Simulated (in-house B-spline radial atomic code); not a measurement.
**Binding energies in Es XII (Es11+)**

NIST's tabulated ground configuration is [Xe] 4f14 5d10 5f6 6s2 6p2; each binding energy is the energy of the ion with one electron taken from that subshell, relaxed, less that of the parent. Computed with a B-spline radial code for spherical atoms: Dirac-Hartree-Fock, average of configuration, Fermi nucleus of rms radius 5.85048 fm. Energies include first-order Breit, QED and recoil terms.

| subshell | X-ray name | binding energy (eV) | -ε (eV) | relaxation (eV) |
| --- | --- | --- | --- | --- |
| 1s | K | 138596 | 139659.4 | 107.5 |
| 2s | L1 | 26995.7 | 27196.7 | 62.6 |
| 3s | M1 | 7192.7 | 7256.8 | 34.0 |
| 3d3/2 | M4 | 4823 | 4869.6 | 35.6 |
| 4s | N1 | 2091.1 | 2113.3 | 14.5 |
| 4d3/2 | N4 | 1235.1 | 1250.0 | 13.0 |
| 4d5/2 | N5 | 1171.9 | 1185.4 | 12.4 |
| 5s | O1 | 636.5 | 643.0 | 4.5 |
| 5d3/2 | O4 | 338.5 | 341.7 | 2.9 |
| 5d5/2 | O5 | 324.5 | 327.3 | 2.7 |
| 6s | P1 | 229 | 230.2 | 0.7 |
| 6p | - | 186.9 | 187.5 | 0.4 |
| 5f | - | 186.6 | 188.1 | 1.6 |

Relaxation = -ε minus the binding energy without Breit, QED and recoil terms.

Task: What does it cost to remove two 1s electrons?

Result: 279540 eV, which is 2352 eV more than the two single binding energies together.

Cost: 30 timed runs behind this needed 1.4 to 1.8 s of wall time each (median 1.7 s), on one thread (processor not recorded).
